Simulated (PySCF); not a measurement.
Field gradients from PBE0/pcSseg-1 densities (PySCF, non-relativistic) at GFN2-xTB geometries, isolated species, one conformer each; χzz is the principal value of largest magnitude, with Q(14N) = 0.02044 b. GFN2-xTB bond lengths can be off by several hundredths of an ångström, more for odd bonds, and the gradients follow them. With a basis this small, the couplings can be 20 % off.

(1) Rank these 14N sites by the size of the quadrupole coupling, smallest first.
A. The imine nitrogen of `C=C([SiH3])/C=N\CC`
B. The tertiary amine nitrogen of `C#CCN(C)CC#C`
C. N8 (pyridine-type nitrogen) in `[CH:1]#[C:2][c:3]1[cH:4][n:5][n:6]([SiH3:7])[n:8]1`
D. The nitrogen bridging silicon atoms of `F[SiH2]N([SiH2]C[SiH3])C1CC1`
E. N5 (pyrrole-type nitrogen) in `[CH:1]#[C:2][c:3]1[n:4][nH:5][n:6][c:7]1[SiH3:8]`
F. The nitrile nitrogen of `N#CC[Si@H](Cl)CC1CC1`

Answers

(1) E (3.506 MHz), D (4.215 MHz), F (4.532 MHz), C (5.100 MHz), A (5.345 MHz), B (6.428 MHz).

All sites together:

```tsv
nucleus	site	Vzz (au)	η	χzz (MHz)
14N	the nitrile nitrogen of N#CC[Si@H](Cl)CC1CC1	-0.944	0.08	-4.532
14N	N8 (pyridine-type nitrogen) in [CH:1]#[C:2][c:3]1[cH:4][n:5][n:6]([SiH3:7])[n:8]1	-1.062	0.32	-5.100
14N	the nitrogen bridging silicon atoms of F[SiH2]N([SiH2]C[SiH3])C1CC1	-0.878	0.55	-4.215
14N	the imine nitrogen of C=C([SiH3])/C=N\CC	-1.113	0.39	-5.345
14N	the tertiary amine nitrogen of C#CCN(C)CC#C	-1.338	0.09	-6.428
14N	N5 (pyrrole-type nitrogen) in [CH:1]#[C:2][c:3]1[n:4][nH:5][n:6][c:7]1[SiH3:8]	-0.730	0.55	-3.506
```

Cost: 6 timed runs behind this (PBE0/pcSseg-1 NMR shielding; inputs of 13 to 23 atoms) took 18 s to 2.2 min of wall time each (median 77 s), on one thread of various Arm Neoverse and Intel Xeon processors (where recorded). Some hosts were shared with other jobs.
